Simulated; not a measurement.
Values are calculated unless marked as measured or tabulated.
Task: Spin polarisation of the 5f1 shell in Th3+. Start: [Rn] 5f(up 0.5, down 0.5); electrons of 5f are moved from spin down to spin up, other shells keep equal spins. Level of theory: non-relativistic Kohn-Sham, TPSS, spin-polarised, spherical densities, point nucleus; meta-GGA in the generalised Kohn-Sham scheme (a radial shooting solver on a logarithmic mesh with Libxc functionals). Estimate the energy gained and the exchange splitting at a moment of 1 Bohr magnetons.

Result: At moment 1 the spin-polarisation energy is -0.164 eV and the 5f exchange splitting 0.656 eV, that is 0.656 eV per Bohr magneton; E = -I m^2/4 would give I = 0.656 eV.

Timing: two timed runs behind this took 0.31 s of wall time each, on one thread (processor not recorded).
